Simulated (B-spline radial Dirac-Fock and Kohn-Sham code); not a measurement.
# Ionisation of each subshell: Ac³³⁺

System: Ac³³⁺, 1s2 2s2 2p6 3s2 3p6 3d10 4s2 4p6 4d10 4f10; nuclear rms radius 5.6697 fm (A = 227).

Level of theory: Dirac-Fock ΔSCF + Breit + QED; a B-spline atomic structure program. Electron correlation is not included. Energies are counted from the vacuum level.

All terms are in eV, carry their sign (relaxation lowers the binding energy) and add up to the binding energy; ⟨r⟩ is the mean radius of the orbital in the initial state.

```tsv
subshell	−ε (Koopmans)	relaxation	Gaunt	retardation	QED	binding energy	⟨r⟩ (bohr)
1s	108626.5	-81.75	-472.59	45.24	-227.68	107889.7	0.014
2s	21106.5	-41.97	-56.94	4.38	-36.92	20975.0	0.059
2p1/2	20344.1	-47.36	-96.21	9.50	-2.37	20207.6	0.048
2p3/2	17088.0	-42.08	-62.26	14.50	-4.68	16993.5	0.058
3s	6143.7	-17.51	-11.61	0.91	-8.77	6106.7	0.154
3p1/2	5799.9	-18.84	-19.43	1.63	-0.85	5762.4	0.145
3p3/2	5044.2	-16.31	-12.30	2.98	-1.28	5017.3	0.163
3d3/2	4499.4	-19.40	-9.00	0.90	0.57	4472.4	0.141
3d5/2	4344.5	-18.52	-6.46	0.98	0.18	4320.7	0.146
4s	2311.8	-3.66	-3.18	0.29	-2.44	2302.8	0.331
4p1/2	2156.7	-3.81	-5.13	0.46	-0.22	2148.0	0.329
4p3/2	1948.8	-2.99	-3.15	0.82	-0.35	1943.2	0.359
4d3/2	1698.9	-3.26	-2.03	0.22	0.14	1693.9	0.353
4d5/2	1658.8	-2.99	-1.39	0.25	0.04	1654.7	0.362
4f	1338.4	-3.55	-0.30	0.03	0.10	1334.7	0.346
```

For the deepest level, K (1s), the Breit terms make up -0.396 % of the binding energy, QED -0.211 % and orbital relaxation -0.076 %.

Spin-orbit splittings: 2p 3214.2 eV, 3p 745.1 eV, 3d 151.7 eV, 4p 204.8 eV, 4d 39.27 eV.

Going to the tabulated ground configuration of the next ion removes an electron from N6,7 (4f), computed at 1334.7 eV. NIST lists 1310 ± 70 eV as the ionisation energy of this species (theoretical), -24.66 eV from the computed value, within the stated uncertainty.
